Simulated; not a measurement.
Geometry optimisation, DFT PBE-D3(BJ), scalar-relativistic, plane waves, PAW.

Input:

```yaml
accuracy: low
crystal:
  lattice:
    - [5.360108, 0.0, 0.0]
    - [0.0, 5.360108, 0.0]
    - [0.0, 0.0, 5.360108]
  atoms:
    - { symbol: O, position: [0.1419573, 0.4577681, 0.035414] }
    - { symbol: H, position: [-0.0084117, 0.4560824, -0.0647776] }
    - { symbol: H, position: [0.191744, 0.6314687, 0.0366116] }
    - { symbol: O, position: [0.8664879, 0.9438917, 0.4764759] }
    - { symbol: H, position: [0.9084027, 0.7733029, 0.5188393] }
    - { symbol: H, position: [0.6994648, 0.9654269, 0.5419859] }
    - { symbol: O, position: [0.6450263, 0.5241944, 0.2357021] }
    - { symbol: H, position: [0.7199297, 0.6770744, 0.1751279] }
    - { symbol: H, position: [0.5031987, 0.4988049, 0.12665] }
    - { symbol: O, position: [0.2573548, 0.3379009, 0.5981637] }
    - { symbol: H, position: [0.2520261, 0.5095839, 0.5420516] }
    - { symbol: H, position: [0.212869, 0.2425054, 0.4512871] }
    - { symbol: F, position: [0.5827799, 0.0579328, 0.1280869] }
    - { symbol: H, position: [0.4737961, 0.1537295, 0.2245316] }
basis:
  ecutwfc: 420.0
kpoints:
  mp_grid: { grid: [1, 1, 1] }
hamiltonian:
  xc: pbe
  dispersion: d3bj
scf:
  occupations: { method: fermi_dirac, width: 0.05 }
  lower_state_search: "off"
relax:
  f_tol: 0.3
  max_steps: 15
  adjacent_minimum: "off"
```

Command:

```bash
$ dft run input.yaml --threads 1 --pin off --max-ram 3072MiB --backend cpu --events-out ev --progress --plain --runs-dir out
```

Task: Where does it end, and by what steps?

Result: It did not converge within its limit. Limits of this set-up: coarse k mesh, low accuracy level. After 14 steps the energy has fallen by 2.463 eV; H2 moved furthest, 1.89 Å.

```csv
step,energy less start (eV),largest force component (eV/Å),accepted
0,0.0000,0.794,yes
1,-0.5951,0.916,yes
2,-0.9568,1.452,yes
3,-1.2868,0.855,yes
4,-1.5357,0.893,yes
5,-1.7346,0.969,yes
6,-1.9249,1.044,yes
7,-2.0766,0.756,yes
8,-2.1500,0.802,yes
9,-2.2113,0.610,yes
10,-2.2567,0.547,yes
11,-2.3114,0.479,yes
12,-2.3700,0.558,yes
13,-2.4210,0.441,yes
14,-2.4631,0.482,yes
```

```xyz
14
Lattice="5.3601 0.0000 0.0000 0.0000 5.3601 0.0000 0.0000 0.0000 5.3601" Properties=species:S:1:pos:R:3
O 1.522 2.806 -0.379
H 1.682 2.128 -1.061
H 1.116 3.570 -0.843
O 4.874 4.911 3.467
H 4.350 4.286 2.894
H 4.219 5.281 4.098
O 2.981 3.427 1.865
H 2.829 4.335 1.526
H 2.834 2.951 0.999
O 1.481 1.166 2.457
H 1.414 2.129 2.230
H 0.587 0.765 2.670
F 2.592 0.316 0.433
H 2.073 0.682 1.224
```

Time of the run: 12 s on 1 thread of Intel(R) Xeon(R) Processor @ 2.70GHz, on a shared host, peak memory 0.32 GiB.
